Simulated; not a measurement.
Basis sets compared for Si(GeH3)Me3 (C3H12GeSi). The state is a singlet with charge 0. Geometry PBE0-D4/def2-SVP. The program on 4 threads of Arm Neoverse V1 on a shared host; times are rough, and most runs start from earlier orbitals.

```xyz
17

C     0.2274   -0.7319    1.7848
C     0.7863   -1.3135   -1.1937
C    -1.9107   -0.0791   -0.3422
Ge    0.8621    2.0438   -0.2392
Si   -0.0618   -0.1446    0.0174
H     2.3722    2.0678    0.0909
H     0.1753    3.0680    0.6928
H     0.7037    2.5656   -1.6856
H    -0.1900   -1.7423    1.9284
H    -0.2536   -0.0618    2.5142
H     1.3018   -0.7742    2.0222
H     0.3782   -2.3331   -1.0957
H     1.8705   -1.3653   -1.0088
H     0.6364   -0.9890   -2.2352
H    -2.1078    0.2675   -1.3686
H    -2.4297    0.6020    0.3500
H    -2.3605   -1.0797   -0.2317
```

Binding counts from free atoms (C triplet, Ge triplet, Si triplet, H doublet) in the same basis, without a counterpoise term.

| level | functions | energy (Eh) | HOMO (eV) | LUMO (eV) | binding per atom (eV) | wall time |
| --- | --- | --- | --- | --- | --- | --- |
| PBE-D4/def2-SVP | 152 | -2486.9842 | -6.31 | 0.27 | 3.65 | 1.7 s |
| PBE0-D4/def2-SVP | 152 | -2487.1049 | -7.45 | 1.06 | 3.64 | 2.4 s |

(1) Estimate the rows for PBE-D4/def2-TZVP (with forces), PBE0-D4/def2-TZVP.

Results:

(1) 
```json
{"level": "PBE-D4/def2-TZVP (with forces)", "functions": "250", "energy (Eh)": "-2487.4847", "HOMO (eV)": "-6.37", "LUMO (eV)": "-0.04", "binding per atom (eV)": "3.64", "wall time": "3.5 s"}
{"level": "PBE0-D4/def2-TZVP", "functions": "250", "energy (Eh)": "-2487.5979", "HOMO (eV)": "-7.46", "LUMO (eV)": "0.72", "binding per atom (eV)": "3.63", "wall time": "4.6 s"}
```
